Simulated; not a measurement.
Isolated molecules relaxed with PBE0-D4/def2-TZVP; ΔE leaves out vibrations. CCSD(T)/CBS adds triple-zeta CCSD(T) − MP2 to the extrapolated MP2 energy (def2 sets, frozen cores). DFT in def2-TZVPP. For Ge outer-core shells are correlated without core-valence functions, which leaves a few kJ/mol of doubt a bond. Scalar relativity is left out up to krypton. Each species was taken in one conformer, which may not be the lowest.

Consider the redistribution: `C[O][Al]([OH])[CH2]Cl` + `[SiH3][SiH2][GeH3]` → `C[O][Al]([OH])[SiH3]` + `ClC[SiH2][GeH3]`.

Question: Is it downhill or uphill in electronic energy at CCSD(T)/CBS, and by how much? (An estimate is asked.)

Answer: The calculation gave: Uphill: ΔE = +4.4 kJ/mol.

Question: What do these levels give: PBE0-D4, ωB97X-V, ωB97M-V, r2SCAN, PBE0, HF/def2-TZVPP, MP2/def2-TZVPP, SCS-MP2/def2-TZVPP, CCSD/def2-TZVPP, MP2/def2-QZVPP, SCS-MP2/def2-QZVPP, MP2/CBS(def2)? (An estimate is asked.)

Answer: The calculation gave: PBE0-D4 5.4, ωB97X-V 3.9, ωB97M-V 6.3, r2SCAN 9.1, PBE0 5.0, HF/def2-TZVPP 4.0, MP2/def2-TZVPP 5.0, SCS-MP2/def2-TZVPP 3.8, CCSD/def2-TZVPP 4.3, MP2/def2-QZVPP 4.9, SCS-MP2/def2-QZVPP 3.9, MP2/CBS(def2) 4.8 kJ/mol.

Largest T1 diagnostic among the species: 0.013.

Wall times of runs on species here: CCSD(T)/def2-TZVPP single point (4 runs), 12 s to 3.8 min each. They ran on 2 to 4 threads of various AMD EPYC and Arm Neoverse processors, plus one NVIDIA H100 GPU for one of the runs. Shared hosts and GPUs; development build.
